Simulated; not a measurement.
Species: Hs2+. Configuration: [Hg] 5f14 6p4 6d5 7s1 6f2 (not the ground configuration). Calculated with a radial shooting solver on a logarithmic mesh with Libxc functionals: Dirac Kohn-Sham, PBEsol, spin-unpolarised, spherical densities, finite nucleus; open shells are shared between the two j in proportion to 2j + 1; Fermi nuclear charge, rms radius 5.97 fm (estimated from 0.836 A^(1/3) + 0.57 fm).

Unscreened Slater integrals over Kohn-Sham orbitals (hartree). Large and small components are both included. Empty in this configuration: 7p1/2.

\begin{tabular}{lr}
integral & value \\ \hline
F0(6f7/2,6f7/2) & 0.22051 \\
F2(6f7/2,6f7/2) & 0.11376 \\
F4(6f7/2,6f7/2) & 0.073830 \\
F6(6f7/2,6f7/2) & 0.053886 \\
F0(6f7/2,6f5/2) & 0.22242 \\
F2(6f7/2,6f5/2) & 0.11450 \\
F4(6f7/2,6f5/2) & 0.074246 \\
G2(6f7/2,6f5/2) & 0.11447 \\
G4(6f7/2,6f5/2) & 0.074232 \\
G6(6f7/2,6f5/2) & 0.054160 \\
F0(6f7/2,7s1/2) & 0.26942 \\
G3(6f7/2,7s1/2) & 0.074719 \\
F0(6f7/2,6d5/2) & 0.27958 \\
F2(6f7/2,6d5/2) & 0.091157 \\
F4(6f7/2,6d5/2) & 0.048240 \\
G1(6f7/2,6d5/2) & 0.071615 \\
G3(6f7/2,6d5/2) & 0.044080 \\
G5(6f7/2,6d5/2) & 0.031298 \\
F0(6f7/2,7p1/2) & 0.26107 \\
G4(6f7/2,7p1/2) & 0.072200 \\
F0(6f5/2,6f5/2) & 0.22440 \\
F2(6f5/2,6f5/2) & 0.11534 \\
F4(6f5/2,6f5/2) & 0.074739 \\
F0(6f5/2,7s1/2) & 0.27348 \\
G3(6f5/2,7s1/2) & 0.078179 \\
F0(6f5/2,6d5/2) & 0.28445 \\
F2(6f5/2,6d5/2) & 0.095082 \\
F4(6f5/2,6d5/2) & 0.051022 \\
G1(6f5/2,6d5/2) & 0.077632 \\
G3(6f5/2,6d5/2) & 0.047628 \\
G5(6f5/2,6d5/2) & 0.033762 \\
F0(6f5/2,7p1/2) & 0.26460 \\
G2(6f5/2,7p1/2) & 0.11042 \\
F0(7s1/2,7s1/2) & 0.39073 \\
F0(7s1/2,6d5/2) & 0.43342 \\
G2(7s1/2,6d5/2) & 0.15529 \\
F0(7s1/2,7p1/2) & 0.36277 \\
G1(7s1/2,7p1/2) & 0.24511 \\
F0(6d5/2,6d5/2) & 0.51309 \\
F2(6d5/2,6d5/2) & 0.27762 \\
F4(6d5/2,6d5/2) & 0.18776 \\
F0(6d5/2,7p1/2) & 0.39298 \\
G3(6d5/2,7p1/2) & 0.092965 \\
F0(7p1/2,7p1/2) & 0.34131 \\
\end{tabular}

Timing: the run behind this took 0.24 s of wall time on one thread of Arm Neoverse V2. The host was shared with other jobs, which can slow a run.
